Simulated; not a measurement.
## Nudged elastic band run: B₉CN₉O₂

input.yaml

```yaml
crystal:
  lattice:
    - [7.53, 0.0, 0.0]
    - [-3.765, 6.521171, 0.0]
    - [0.0, 0.0, 13.0]
  atoms:
    - { symbol: B, position: [0.00076915, 0.00138495, 0.06386697] }
    - { symbol: "N", position: [0.22303561, 0.11245585, 0.06400297] }
    - { symbol: B, position: [0.00080155, 0.33466387, 0.06361652] }
    - { symbol: "N", position: [0.2230123, 0.44577416, 0.06357311] }
    - { symbol: B, position: [0.00085659, 0.66794464, 0.0637501] }
    - { symbol: "N", position: [0.22303104, 0.77910838, 0.06359862] }
    - { symbol: B, position: [0.33417591, 0.00128308, 0.06374316] }
    - { symbol: "N", position: [0.55635675, 0.11243015, 0.06352615] }
    - { symbol: B, position: [0.33397099, 0.33467207, 0.06406292] }
    - { symbol: "N", position: [0.5563783, 0.44577461, 0.06496443] }
    - { symbol: B, position: [0.33414519, 0.66799362, 0.06373178] }
    - { symbol: "N", position: [0.55636608, 0.77913709, 0.06353012] }
    - { symbol: B, position: [0.66747979, 0.00133909, 0.06361235] }
    - { symbol: "N", position: [0.88969767, 0.11244115, 0.06360936] }
    - { symbol: B, position: [0.66760649, 0.33454249, 0.06405071] }
    - { symbol: "N", position: [0.88971644, 0.44578062, 0.06348114] }
    - { symbol: B, position: [0.66745654, 0.66817435, 0.06402248] }
    - { symbol: "N", position: [0.88967781, 0.77909796, 0.06405912] }
    - { symbol: C, position: [0.57335237, 0.46189841, 0.32352638] }
    - { symbol: O, position: [0.48146608, 0.5490794, 0.32364317] }
    - { symbol: O, position: [0.66523645, 0.37472186, 0.32402882] }
basis:
  ecutwfc: 420.0
kpoints:
  mp_grid: { grid: [2, 2, 1] }
hamiltonian:
  xc: pbesol
scf:
  occupations: { method: fermi_dirac, width: 0.02 }
  lower_state_search: "off"
neb:
  images: 5
  f_tol: 0.05
  initial_path: linear
  max_iterations: 16
  optimiser: fire
  final_atoms:
    - { symbol: B, position: [0.0008566, 0.00127799, 0.0637501] }
    - { symbol: "N", position: [0.22303105, 0.11244173, 0.06359862] }
    - { symbol: B, position: [0.00076916, 0.3347183, 0.06386697] }
    - { symbol: "N", position: [0.22303562, 0.4457892, 0.06400297] }
    - { symbol: B, position: [0.00080156, 0.66799722, 0.06361652] }
    - { symbol: "N", position: [0.22301231, 0.77910751, 0.06357311] }
    - { symbol: B, position: [0.3341452, 0.00132697, 0.06373178] }
    - { symbol: "N", position: [0.55636609, 0.11247044, 0.06353012] }
    - { symbol: B, position: [0.33417592, 0.33461643, 0.06374316] }
    - { symbol: "N", position: [0.55635676, 0.4457635, 0.06352615] }
    - { symbol: B, position: [0.333971, 0.66800542, 0.06406292] }
    - { symbol: "N", position: [0.55637831, 0.77910796, 0.06496443] }
    - { symbol: B, position: [0.66745655, 0.0015077, 0.06402248] }
    - { symbol: "N", position: [0.88967782, 0.11243131, 0.06405912] }
    - { symbol: B, position: [0.6674798, 0.33467244, 0.06361235] }
    - { symbol: "N", position: [0.88969768, 0.4457745, 0.06360936] }
    - { symbol: B, position: [0.6676065, 0.66787584, 0.06405071] }
    - { symbol: "N", position: [0.88971645, 0.77911397, 0.06348114] }
    - { symbol: C, position: [0.57335238, 0.79523176, 0.32352638] }
    - { symbol: O, position: [0.48146609, 0.88241275, 0.32364317] }
    - { symbol: O, position: [0.66523646, 0.70805521, 0.32402882] }
  order_check: false
```

Command:

```bash
$ dft run input.yaml --threads 1 --pin off --max-ram 3072MiB --backend cpu --events-out ev --progress --plain --runs-dir out
```

Output, in part (warnings, iteration lines):

```
NEB end point (image 0): max|allowed force component| = 9.676e-3 eV/Å (the criterion of neb.relax_end_points is 1.000e-2)
NEB end point (image 6): max|allowed force component| = 9.673e-3 eV/Å (the criterion of neb.relax_end_points is 1.000e-2)
NEB iter   1: max|band force component| = 6.415e-2 eV/Å  barrier→ = 0.0154 eV  barrier← = 0.0154 eV  CI = image 3  Δτ_max = 0.0009 Å  (57 SCF iters)
NEB iter   2: max|band force component| = 5.289e-2 eV/Å  barrier→ = 0.0153 eV  barrier← = 0.0153 eV  CI = image 3  Δτ_max = 0.0017 Å  (20 SCF iters)
NEB iter   3: max|band force component| = 9.667e-2 eV/Å  barrier→ = 0.0151 eV  barrier← = 0.0151 eV  CI = image 3  Δτ_max = 0.0016 Å  (22 SCF iters)
NEB iter   4: max|band force component| = 2.653e-1 eV/Å  barrier→ = 0.0151 eV  barrier← = 0.0151 eV  CI = image 3  Δτ_max = 0.0011 Å  (25 SCF iters)
NEB iter   5: max|band force component| = 2.950e-2 eV/Å  barrier→ = 0.0150 eV  barrier← = 0.0150 eV  CI = image 3  Δτ_max = 0.1718 Å  (19 SCF iters)
NEB iter   6: max|band force component| = 1.921e-1 eV/Å  barrier→ = 0.0114 eV  barrier← = 0.0114 eV  CI = image 2  Δτ_max = 0.0859 Å  (8 SCF iters)
NEB iter   7: max|band force component| = 5.204e-2 eV/Å  barrier→ = 0.0097 eV  barrier← = 0.0097 eV  CI = image 2  Δτ_max = 0.1511 Å  (37 SCF iters)
NEB iter   8: max|band force component| = 4.474e-1 eV/Å  barrier→ = 0.0093 eV  barrier← = 0.0093 eV  CI = image 3  Δτ_max = 0.0755 Å  (38 SCF iters)
NEB iter   9: max|band force component| = 2.671e-1 eV/Å  barrier→ = 0.0092 eV  barrier← = 0.0092 eV  CI = image 3  Δτ_max = 0.0803 Å  (35 SCF iters)
NEB iter  10: max|band force component| = 2.031e-2 eV/Å  barrier→ = 0.0090 eV  barrier← = 0.0090 eV  CI = image 3  Δτ_max = 0.0000 Å  (35 SCF iters)
```

The forces met the threshold. The band force fell under the threshold earlier too, but the program's further tests of the path sent the band on. The order of the stationary point at the top wasn't checked. Limits of this set-up: slab without dipole correction, no dispersion correction for a molecule that may bind weakly.

Final band:

```
image  path coordinate (Å)  energy (eV)
    0                 0.00        0.000
    1                 0.69        0.003
    2                 1.39        0.007
    3                 2.08        0.009
    4                 2.78        0.006
    5                 3.47        0.002
    6                 4.17        0.000
```

The run took 7.6 min on 1 thread of Arm Neoverse V1, with other jobs on the host, peak memory 1.1 GiB.
